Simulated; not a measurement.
A geometry optimisation was started from the structure below. H6S2Si2 (intended: SMILES [SiH3]SS[SiH3]), torsions set: Si1-S2-S3-Si4 = 180 deg, H5-Si1-S2-S3 = -60 deg, S2-S3-Si4-H8 = 60 deg.

```xyz
10

Si     1.9397    -1.2936     0.7197
S      0.4903    -0.6164    -0.7146
S     -0.4922     0.6167     0.7168
Si    -1.9416     1.2939    -0.7176
H      2.6909    -0.1414     1.2400
H      2.8693    -2.2289     0.0694
H      1.2602    -1.9765     1.8304
H     -2.6928     0.1418    -1.2378
H     -1.2516     1.9679    -1.8273
H     -2.8719     2.2365    -0.0790
```
Charge 0, spin multiplicity 1.

### Question
Describe the outcome of relaxing it with PBE/def2-TZVP, restricted.

### Answer
After 6 energy evaluations the energy has fallen by 1.73 kcal/mol and the intended bonds are there. The end point (C2h): first-order saddle, 50i cm⁻¹. The set torsions now read 180, -61, 61°. The lowest imaginary mode moves mainly H9, H5, H7, H8, S2. The symmetry of the start probably held the run here.
Displaced along the imaginary mode, the structure relaxes by a further 3.64 kcal/mol and now the bonds are those of the previous point (now against before: another conformation, Si–S–S–Si torsions 97° against 180°). The end point (C2): minimum. The set torsions now read 97, -61, 61°.

Final geometry:
Bond lengths (Å): Si1–S2 2.159, Si1–H5 1.493, Si1–H6 1.496, Si1–H7 1.492, S2–S3 2.105, S3–Si4 2.159, Si4–H8 1.492, Si4–H9 1.493, Si4–H10 1.496; angles (°): S2–Si1–H5 110.6, S2–Si1–H6 105.2, S2–Si1–H7 110.4, H5–Si1–H6 110.4, H5–Si1–H7 109.8, H6–Si1–H7 110.4, Si1–S2–S3 97.4, S2–S3–Si4 97.4, S3–Si4–H8 110.4, S3–Si4–H9 110.6, S3–Si4–H10 105.2, H8–Si4–H9 109.8, H8–Si4–H10 110.4, H9–Si4–H10 110.4.

Bonds are judged by distance (1.2 times the sum of covalent radii, 1.32 for bridging hydrogen, 1.5 where pieces are held stiffly; atoms across a flat four-ring of two O, N, S or halogen bridges, and doubly bridged s-block atoms, are not joined).
